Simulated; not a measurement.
A structure relaxed at B3LYP-D4/def2-SVP, charge 0, singlet:

Cartesian coordinates in Å:
```
Si 0.949 -0.996 0.365
Si 0.417 -1.638 -1.785
Si -0.617 0.234 -0.908
Si -0.776 1.900 1.459
C 0.027 0.501 0.868
```

Q: Give its formula and point group.

A: the cluster Si4C. Point group Cs (tolerance 0.1 Å).

Q: Summarise the bond lengths by kind (pairs closer than 1.2 times the sum of covalent radii, bridged metal pairs left out).

A: 3 × Si–Si 2.31 to 2.36 Å; 3 × C–Si 1.72 to 1.91 Å.

The restricted singlet is unstable towards broken spin symmetry in Hartree–Fock (as tested in another run); at B3LYP-D4/def2-SVP this wasn't settled. Another isomer (singlet) lies 0.41 eV lower at PBE0-D4/def2-TZVP; other spin states weren't run for this one.

Run time: the B3LYP-D4/def2-SVP relaxation behind this (5 atoms in its input) took 27 s of wall time on 4 threads of Arm Neoverse V1. The host was shared, so the time is rough. The program was a development build.
